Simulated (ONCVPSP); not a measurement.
Plane-wave convergence, ONCV potential for francium (Fr)

francium, optimised norm-conserving Vanderbilt (ONCV), made with ONCVPSP 4.0.1 (PBEsol, scalar-relativistic). Core [Xe] 4f14 5d10, reference 6s2 6p6 7s1. Waves: 6s+7s: rc 2.60 bohr, ncon 4, nbas 8, qcut 5.5 1/bohr, 2 projectors; 6p: rc 3.50 bohr, ncon 3, nbas 6, qcut 3.6 1/bohr, 3 projectors, debl 3.4 Ha; d scattering state at 0.15 Ha: rc 3.65 bohr, ncon 3, nbas 7, qcut 2.4 1/bohr, 1 projector. Local part: polynomial inside 2.15 bohr (lpopt 2, dvloc0 6 Ha). Core correction: Teter function, fcfact 2.25, rcfact 1.45.

In the d channel the program set the typed energies aside and used 0.050 Ha.

**Question.** For each optimised wave give the share of its norm inside rc, the residual kinetic energy above qcut (Ha) and the cutoffs (Ha) for errors of 10, 1, 0.1 and 0.01 mHa per electron.

**Answer.**

| wave | norm inside rc | residual KE | 10 mHa | 1 mHa | 0.1 mHa | 0.01 mHa |
| --- | --- | --- | --- | --- | --- | --- |
| 6s | 0.916 | 4.7e-08 | 6.7 | 9.0 | 10.9 | 12.4 |
| 7s | 0.041 | 2.7e-08 | 4.5 | 7.5 | 9.9 | 11.7 |
| 6p | 0.927 | 1.3e-07 | 2.4 | 3.3 | 4.1 | 4.8 |
| p projector 2 | 0.182 | 7.4e-04 | 4.5 | 6.7 | 9.8 | 14.6 |
| p projector 3 | 0.142 | 2.3e-01 | 10.0 | 16.3 | 28.9 | 64.2 |
| d projector 1 | 0.549 | 4.2e-04 | 1.8 | 2.6 | 5.1 | 13.9 |

The occupied waves need 9.0 Ha and 11 Ha for 1 and 0.1 mHa.

Cost: the ONCVPSP run behind this took 6.2 s of wall time on one thread (processor not recorded).
